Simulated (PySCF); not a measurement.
Ga(F)(Cl)2(OH2) (Cl2FGaH2O), SMILES O.[F][Ga]([Cl])[Cl] (of its parts, which are bonded in the computed structure), neutral, multiplicity 1. Atoms are numbered in the order given.

```xyz
7

Ga     0.1926    -0.0373    -0.0665
F      1.6729    -0.9946    -0.2182
Cl    -0.1661     0.8505     1.8738
Cl    -0.5994     0.8511    -1.8489
O     -0.8389    -1.8152     0.2727
H     -1.1768    -1.8168     1.1847
H     -0.1270    -2.4798     0.2370
```
Charge 0, spin multiplicity 1.

Coordinates come from a B3LYP-D3(BJ)/def2-SVP optimisation. The structure was generated by enumeration; whether it is a known compound was not checked.

Two levels are set side by side: PBE/pcSseg-1 (PySCF) and KT2/pcSseg-1 (PySCF). GIAO shifts against CFCl3 (¹⁹F), H2O (¹⁷O), HCl (³⁵Cl), TMS (¹H) at the same level; non-relativistic, no solvent, atoms listed together averaged. Without spin–orbit terms, shifts of atoms bonded to Cl or Br come out too high at both levels. Differences are taken from unrounded values.

| quantity | KT2 | PBE | PBE minus KT2 |
|---|---|---|---|
| δ(¹⁹F) of F2 (ppm) | -168.3 | -164.2 | 4.1 |
| δ(¹⁷O) of O5 (ppm) | 65.5 | 69.5 | 4.1 |

Rough cost on one machine, each run with all the roots and properties that it gave: KT2 against PBE within a factor of 2.
